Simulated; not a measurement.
Program: an electronic-structure code.

input.yaml

```yaml
crystal:
  periodic: [false, false, false]
  atoms:
    - { symbol: Ga, position_ang: [0.390586, -0.080709, 0.202155] }
    - { symbol: H, position_ang: [0.215958, -0.286017, 1.759388] }
    - { symbol: H, position_ang: [1.675485, 0.274444, -0.627402] }
    - { symbol: O, position_ang: [-1.070458, -0.26658, -0.857] }
    - { symbol: H, position_ang: [-1.883272, -0.487838, -0.36214] }
basis:
  gaussian: { orbitals: def2-SVP }
hamiltonian:
  xc: blyp
  dispersion: d4
neb:
  order_check: false
  images: 7
  f_tol: 0.2
  max_iterations: 8
  final_atoms:
    - { symbol: Ga, position_ang: [-1.23685511, -0.08095067, -2.23593012] }
    - { symbol: H, position_ang: [1.07463565, -0.04167784, 0.98635328] }
    - { symbol: H, position_ang: [1.63470462, -0.00848759, 1.51367447] }
    - { symbol: O, position_ang: [-0.7976107, -0.2241171, -0.45566065] }
    - { symbol: H, position_ang: [-1.34657547, -0.49146679, 0.30656402] }
  initial_path:
    images:
      - { positions_ang: [[0.390586, -0.080709, 0.202155], [0.215958, -0.286017, 1.759388], [1.675485, 0.274444, -0.627402], [-1.070458, -0.26658, -0.857], [-1.883272, -0.487838, -0.36214]] }
      - { positions_ang: [[0.29329984, -0.06090949, 0.15099719], [0.46825546, -0.21445453, 1.63863102], [1.68792227, 0.20247104, -0.37081446], [-1.19123462, -0.19896831, -0.86497723], [-1.92994395, -0.57483872, -0.43883552]] }
      - { positions_ang: [[0.19601368, -0.04110997, 0.09983938], [0.72055292, -0.14289206, 1.51787404], [1.70035954, 0.13049808, -0.11422693], [-1.31201125, -0.13135661, -0.87295445], [-1.97661589, -0.66183943, -0.51553104]] }
      - { positions_ang: [[0.09872752, -0.02131046, 0.04868157], [0.97285038, -0.0713296, 1.39711706], [1.71279681, 0.05852512, 0.14236061], [-1.43278787, -0.06374492, -0.88093168], [-2.02328784, -0.74884015, -0.59222656]] }
      - { positions_ang: [[0.00144136, -0.00151095, -0.00247624], [1.22514785, 0.00023287, 1.27636007], [1.72523408, -0.01344783, 0.39894815], [-1.5535645, 0.00386678, -0.88890891], [-2.06995979, -0.83584087, -0.66892208]] }
      - { positions_ang: [[-0.30813276, -0.02137088, -0.56083971], [1.1875198, -0.01024481, 1.20385837], [1.70260172, -0.01220777, 0.67762973], [-1.36457605, -0.05312919, -0.78059684], [-1.88911371, -0.74974735, -0.42505055]] }
      - { positions_ang: [[-0.61770688, -0.04123081, -1.11920318], [1.14989175, -0.02072249, 1.13135667], [1.67996935, -0.01096771, 0.95631131], [-1.1755876, -0.11012516, -0.67228478], [-1.70826763, -0.66365383, -0.18117903]] }
      - { positions_ang: [[-0.92728099, -0.06109074, -1.67756665], [1.1122637, -0.03120016, 1.05885498], [1.65733699, -0.00972765, 1.23499289], [-0.98659915, -0.16712113, -0.56397271], [-1.52742155, -0.57756031, 0.0626925]] }
      - { positions_ang: [[-1.23685511, -0.08095067, -2.23593012], [1.07463565, -0.04167784, 0.98635328], [1.63470462, -0.00848759, 1.51367447], [-0.7976107, -0.2241171, -0.45566065], [-1.34657547, -0.49146679, 0.30656402]] }
  n_images: 5
```

Command:

```bash
$ dft run input.yaml --threads 1 --pin off --max-ram 2048MiB --backend cpu --events-out ev --progress --plain --runs-dir out
```

**Question.** Does this input run?

**Answer.** The input was rejected before any iteration.

```
Error: YAML parse error: error: line 36 column 3: unknown field `n_images`, expected one of images, spring, climbing, order_check, relax_end_points, f_tol, exx_force_gate, max_iterations, max_displacement, density_extrapolation, optimiser, initial_path, freeze_fraction, magnetization_jump, magnetization_bend, levels_near_fermi, parallel_images, constraints, final_atoms
  --> <input>:36:3
   |
34 |       - { positions_ang: [[-0.92728099, -0.06109074, -1.67756665], …
35 |       - { positions_ang: [[-1.23685511, -0.08095067, -2.23593012], …
36 |   n_images: 5
   |   ^ unknown field `n_images`, expected one of images, spring, climbing, order_check, relax_end_points, f_tol, exx_force_gate, max_iterations, max_displacement, density_extrapolation, optimiser, initial_path, freeze_fraction, magnetization_jump, magnetization_bend, levels_near_fermi, parallel_images, constraints, final_atoms
```

Timing: the BLYP-D4/def2-SVP path search behind this (5 atoms in its input) lasted 0.04 s of wall time on one thread of AMD EPYC 7B13 (Zen 3). The host was shared, and the program was a development build.
